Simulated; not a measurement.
`C[SiH](F)OCF`, one more setting.

```yaml
crystal:
  periodic: [false, false, false]
  atoms:
    - {symbol: C, position_ang: [0.018862, -0.269651, 1.841464]}
    - {symbol: Si, position_ang: [1.097976, -0.183500, 0.301820]}
    - {symbol: F, position_ang: [0.838707, -1.833461, -0.479938]}
    - {symbol: O, position_ang: [0.138690, 0.926983, -1.118074]}
    - {symbol: C, position_ang: [-0.815173, 0.341726, -1.570700]}
    - {symbol: F, position_ang: [-1.941004, 0.733470, -0.837279]}
    - {symbol: H, position_ang: [0.492150, -0.604591, 2.719631]}
    - {symbol: H, position_ang: [-0.646587, -0.341939, 1.744972]}
    - {symbol: H, position_ang: [0.024839, 0.790806, 1.984832]}
    - {symbol: H, position_ang: [2.383757, 0.149063, 0.069179]}
    - {symbol: H, position_ang: [-0.947605, 1.329989, -2.394345]}
    - {symbol: H, position_ang: [-0.868145, -0.517372, -2.199169]}
basis:
  gaussian: {orbitals: ANO-RCC-VTZP}
magnetization: {spin_polarized: true, initial_magnetization: 2}
hamiltonian: {xc: {name: B2GP-PLYP}}
accuracy: high
output: {forces: true}
```

```sh
$ dft run in.yaml --threads 4 --pin off --events-out ev --progress --plain --max-ram 10444MiB
```

Shortened log:

```
Functional definition: B2GP-PLYP
5189 factors; integrals over basis functions are off by at most 3.4e-9 eV
mean field evaluation 1: about -17508.6322 eV, gradient 5.0e1 eV
mean field evaluation 2: about -17508.7518 eV, gradient 5.0e1 eV
mean field evaluation 4: about -17518.8326 eV, gradient 5.8e0 eV
mean field evaluation 8: about -17519.3128 eV, gradient 6.7e-1 eV
mean field evaluation 16: about -17519.3728 eV, gradient 1.1e-1 eV
mean field evaluation 32: about -17519.3755 eV, gradient 3.1e-4 eV
mean field -17519.37552853 eV, -643.8251756141 hartree, gradient 9.2e-8 eV, S^2 2.026789; 4 other end points of the search recorded, 0 dependent functions left out
10 core orbitals not correlated: weight in the atoms' cores, before any rotation towards them, 1.000 or more for the frozen orbitals, at most 0.000 for the correlated occupied ones
reference -17519.37555283 eV, -643.8251765073 hartree; 20, 18 occupied and 238, 240 virtual orbitals, 5189 factors
second order -37.76079488 eV of doubles, -0.00000000 eV of singles
Total energy: -17532.96943899 eV, -644.3247426093 hartree
Relativity: scalar
Atom 0 at     0.018862    -0.269651     1.841464 Å, force    53.204912     8.041683     6.835513 eV/Å
Atom 1 at     1.097976    -0.183500     0.301820 Å, force    -1.590565    -4.175432     1.835719 eV/Å
Atom 2 at     0.838707    -1.833461    -0.479938 Å, force     0.120075     3.344471     0.661959 eV/Å
Atom 3 at     0.138690     0.926983    -1.118074 Å, force     2.824189     0.027706    -0.899541 eV/Å
Atom 4 at    -0.815173     0.341726    -1.570700 Å, force    -3.546573     3.838531    -0.669725 eV/Å
Atom 5 at    -1.941004     0.733470    -0.837279 Å, force    -0.699791    -1.854189    -0.594652 eV/Å
Atom 6 at     0.492150    -0.604591     2.719631 Å, force     0.020219    -1.188044     0.833350 eV/Å
Atom 7 at    -0.646587    -0.341939     1.744972 Å, force   -52.994143    -7.638273    -7.744298 eV/Å
Atom 8 at     0.024839     0.790806     1.984832 Å, force     0.332548     1.018937     0.473661 eV/Å
Atom 9 at     2.383757     0.149063     0.069179 Å, force     3.045870     0.130921     0.045926 eV/Å
Atom 10 at    -0.947605     1.329989    -2.394345 Å, force    -0.485092    -0.478892    -0.884599 eV/Å
Atom 11 at    -0.868145    -0.517372    -2.199169 Å, force    -0.231648    -1.067418     0.106686 eV/Å
Dipole moment:    -0.398538     0.448083    -0.507446 e Å
```

It took 6.3 min on 4 threads of an Arm Neoverse V2 on a shared host, with 3.6 GiB of host memory at the peak.
